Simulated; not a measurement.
Results of a calculation; reference values are marked as such.
Bk XIII, 85 electrons, occupied as [Xe] 4f14 5d10 5f6 6s1 (not the ground configuration).

Code: a radial shooting solver on a logarithmic mesh with Libxc functionals. Model: non-relativistic Kohn-Sham, PBE, spin-polarised, spherical densities, point nucleus; open shells are filled with parallel spins first (spin-orbit coupling, left out, can overturn this in heavy ions); relativity is left out, which matters for an element this heavy.

Energy parts (hartree):
| part | energy |
|---|---|
| total | -29066.1186 |
| kinetic | 29060.9901 |
| electron-nucleus | -68362.0425 |
| Hartree | 10703.2612 |
| exchange-correlation | -468.3275 |

Orbitals (lengths in bohr, moments of r in powers of bohr; r(90%) holds 90 % of the orbital's charge):
[
 {"orbital": "1s up", "occ.": "1", "eigenvalue (hartree)": "-4127.935", "<r^2>": "0.0003244", "<r>": "0.01558", "r(90%)": "0.0277"},
 {"orbital": "1s down", "occ.": "1", "eigenvalue (hartree)": "-4127.933", "<r^2>": "0.0003244", "<r>": "0.01558", "r(90%)": "0.0277"},
 {"orbital": "2s up", "occ.": "1", "eigenvalue (hartree)": "-729.4751", "<r^2>": "0.004961", "<r>": "0.06509", "r(90%)": "0.0996"},
 {"orbital": "2s down", "occ.": "1", "eigenvalue (hartree)": "-729.4699", "<r^2>": "0.004960", "<r>": "0.06509", "r(90%)": "0.0996"},
 {"orbital": "2p up", "occ.": "3", "eigenvalue (hartree)": "-707.2882", "<r^2>": "0.003637", "<r>": "0.05485", "r(90%)": "0.0884"},
 {"orbital": "2p down", "occ.": "3", "eigenvalue (hartree)": "-707.2847", "<r^2>": "0.003637", "<r>": "0.05485", "r(90%)": "0.0884"},
 {"orbital": "3s up", "occ.": "1", "eigenvalue (hartree)": "-192.2231", "<r^2>": "0.02964", "<r>": "0.1614", "r(90%)": "0.235"},
 {"orbital": "3s down", "occ.": "1", "eigenvalue (hartree)": "-192.1705", "<r^2>": "0.02964", "<r>": "0.1614", "r(90%)": "0.235"},
 {"orbital": "3p up", "occ.": "3", "eigenvalue (hartree)": "-181.2409", "<r^2>": "0.02697", "<r>": "0.1528", "r(90%)": "0.227"},
 {"orbital": "3p down", "occ.": "3", "eigenvalue (hartree)": "-181.1925", "<r^2>": "0.02696", "<r>": "0.1528", "r(90%)": "0.227"},
 {"orbital": "3d up", "occ.": "5", "eigenvalue (hartree)": "-160.7190", "<r^2>": "0.02030", "<r>": "0.1321", "r(90%)": "0.203"},
 {"orbital": "3d down", "occ.": "5", "eigenvalue (hartree)": "-160.6832", "<r^2>": "0.02029", "<r>": "0.1321", "r(90%)": "0.203"},
 {"orbital": "4s up", "occ.": "1", "eigenvalue (hartree)": "-54.92554", "<r^2>": "0.1306", "<r>": "0.3410", "r(90%)": "0.484"},
 {"orbital": "4s down", "occ.": "1", "eigenvalue (hartree)": "-54.90405", "<r^2>": "0.1306", "<r>": "0.3409", "r(90%)": "0.484"},
 {"orbital": "4p up", "occ.": "3", "eigenvalue (hartree)": "-49.75879", "<r^2>": "0.1303", "<r>": "0.3394", "r(90%)": "0.487"},
 {"orbital": "4p down", "occ.": "3", "eigenvalue (hartree)": "-49.73586", "<r^2>": "0.1303", "<r>": "0.3393", "r(90%)": "0.487"},
 {"orbital": "4d up", "occ.": "5", "eigenvalue (hartree)": "-40.10037", "<r^2>": "0.1276", "<r>": "0.3335", "r(90%)": "0.491"},
 {"orbital": "4d down", "occ.": "5", "eigenvalue (hartree)": "-40.07313", "<r^2>": "0.1274", "<r>": "0.3334", "r(90%)": "0.490"},
 {"orbital": "4f up", "occ.": "7", "eigenvalue (hartree)": "-26.64726", "<r^2>": "0.1160", "<r>": "0.3162", "r(90%)": "0.485"},
 {"orbital": "4f down", "occ.": "7", "eigenvalue (hartree)": "-26.60546", "<r^2>": "0.1159", "<r>": "0.3161", "r(90%)": "0.484"},
 {"orbital": "5s up", "occ.": "1", "eigenvalue (hartree)": "-17.34827", "<r^2>": "0.5299", "<r>": "0.6895", "r(90%)": "0.968"},
 {"orbital": "5s down", "occ.": "1", "eigenvalue (hartree)": "-17.17528", "<r^2>": "0.5268", "<r>": "0.6875", "r(90%)": "0.965"},
 {"orbital": "5p up", "occ.": "3", "eigenvalue (hartree)": "-15.26313", "<r^2>": "0.5693", "<r>": "0.7134", "r(90%)": "1.01"},
 {"orbital": "5p down", "occ.": "3", "eigenvalue (hartree)": "-15.08294", "<r^2>": "0.5656", "<r>": "0.7110", "r(90%)": "1.01"},
 {"orbital": "5d up", "occ.": "5", "eigenvalue (hartree)": "-11.55857", "<r^2>": "0.6745", "<r>": "0.7733", "r(90%)": "1.11"},
 {"orbital": "5d down", "occ.": "5", "eigenvalue (hartree)": "-11.36361", "<r^2>": "0.6694", "<r>": "0.7702", "r(90%)": "1.11"},
 {"orbital": "5f up", "occ.": "6", "eigenvalue (hartree)": "-7.08796", "<r^2>": "1.003", "<r>": "0.9353", "r(90%)": "1.39"},
 {"orbital": "5f down", "occ.": "0", "eigenvalue (hartree)": "-6.87334", "<r^2>": "1.001", "<r>": "0.9334", "r(90%)": "1.39"},
 {"orbital": "6s up", "occ.": "1", "eigenvalue (hartree)": "-7.36963", "<r^2>": "1.997", "<r>": "1.344", "r(90%)": "1.86"},
 {"orbital": "6s down", "occ.": "0", "eigenvalue (hartree)": "-7.17167", "<r^2>": "2.021", "<r>": "1.353", "r(90%)": "1.87"}
]

The highest occupied level is 5f up at -192.87 eV. The configuration is held as typed, so some empty levels lie below it. The density falls to 0.001 e/bohr^3 at r = 2.41 bohr. The electron density at the nucleus is 6.599e+05 e/bohr^3. The spin density at the nucleus is 146.6 e/bohr^3 (1s 0.3, 2s -0.5, 3s -1.3, 4s 0.0, 5s -5.1, 6s 153.1). Spin moment in Bohr magnetons: 7. Summed over all electrons, <r^2> = 23.59 bohr^2, which gives a Langevin (diamagnetic) susceptibility term of -18.7 x 10^-6 cm^3/mol. Virial ratio -V/T = 2.00018.

Time and hardware: the run behind this needed 0.22 s of wall time on one thread (processor not recorded).
